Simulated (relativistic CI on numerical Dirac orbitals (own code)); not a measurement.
## Inner-shell lines of Md⁶⁷⁺

Computed by Dirac-Coulomb-Breit CI, separate exchange-only KLI orbitals for each configuration, model QED, unscaled Slater integrals (own radial code, finite nucleus).

Configurations in the expansion (outside the closed core 1s2 2s2 3s2 3p6 3d10): 2p6 4s2 4p4, 2p5 4s2 4p4 4d, 2p5 4s2 4p4 5s, 2p5 4s2 4p4 5d, 2p6 4s 4p5, 2p5 4s 4p5 4d, 2p5 4s 4p5 5d. Levels of other configurations are missing.

The table holds the strongest lines. The upper levels have an inner-shell vacancy. Auger decay, open to those above the ionisation limit, is not computed, and radiative decays to configurations outside the model are missing too. Absolute energies can be off by a few tenths of a per cent, so close lines can change order. LS names give the leading component, which can be well under half, for lower levels too. Brackets number the levels in order of energy.

```
   λ (Å)                       Upper                 Lower   A (s⁻¹)  gA (s⁻¹)
0.587311   2p5 4s2 4p4 4d 3D°_3 [36]  2p6 4s2 4p4 3P_2 [1]  1.95e+15  1.37e+16
0.587169    2p5 4s 4p5 4d 3D_2 [149]  2p6 4s 4p5 1P°_1 [6]  1.14e+15  5.71e+15
 0.58715    2p5 4s 4p5 4d 3D_3 [139]  2p6 4s 4p5 3P°_2 [5]  2.00e+15  1.40e+16
0.587067   2p5 4s2 4p4 4d 3D°_2 [89]  2p6 4s2 4p4 3P_1 [3]  2.08e+15  1.04e+16
0.587049   2p5 4s2 4p4 4d 3P°_2 [40]  2p6 4s2 4p4 3P_2 [1]  1.06e+15  5.28e+15
0.587014   2p5 4s2 4p4 4d 1F°_3 [94]  2p6 4s2 4p4 1D_2 [4]  2.22e+15  1.55e+16
 0.58688    2p5 4s 4p5 4d 3P_2 [143]  2p6 4s 4p5 3P°_2 [5]  2.02e+15  1.01e+16
0.586867   2p5 4s2 4p4 4d 3S°_1 [93]  2p6 4s2 4p4 3P_1 [3]  1.81e+15  5.44e+15
0.586849   2p5 4s2 4p4 4d 1D°_2 [96]  2p6 4s2 4p4 1D_2 [4]  1.71e+15  8.54e+15
0.541861  2p5 4s2 4p4 5d 1F°_3 [310]  2p6 4s2 4p4 1D_2 [4]  7.03e+14  4.92e+15
0.457389  2p5 4s2 4p4 4d 3P°_2 [414]  2p6 4s2 4p4 3P_2 [1]  1.57e+15  7.85e+15
0.457345  2p5 4s2 4p4 4d 3D°_1 [417]  2p6 4s2 4p4 1S_0 [2]  1.69e+15  5.07e+15
0.457337  2p5 4s2 4p4 4d 3D°_3 [415]  2p6 4s2 4p4 3P_2 [1]  1.77e+15  1.24e+16
0.457288    2p5 4s 4p5 4d 3P_2 [466]  2p6 4s 4p5 3P°_2 [5]  1.66e+15  8.29e+15
0.457282    2p5 4s 4p5 4d 3F_2 [472]  2p6 4s 4p5 1P°_1 [6]  1.76e+15  8.79e+15
0.457268    2p5 4s 4p5 4d 3D_1 [473]  2p6 4s 4p5 1P°_1 [6]  1.73e+15  5.20e+15
0.457254  2p5 4s2 4p4 4d 3G°_3 [437]  2p6 4s2 4p4 1D_2 [4]  1.73e+15  1.21e+16
0.457248    2p5 4s 4p5 4d 3D_3 [467]  2p6 4s 4p5 3P°_2 [5]  1.77e+15  1.24e+16
0.457201  2p5 4s2 4p4 4d 3D°_2 [436]  2p6 4s2 4p4 3P_1 [3]  1.16e+15  5.81e+15
0.456971  2p5 4s2 4p4 4d 3P°_2 [440]  2p6 4s2 4p4 1D_2 [4]  1.13e+15  5.66e+15
```

Cost: the calculation behind this took 2 s (wall time) on one thread (processor not recorded).
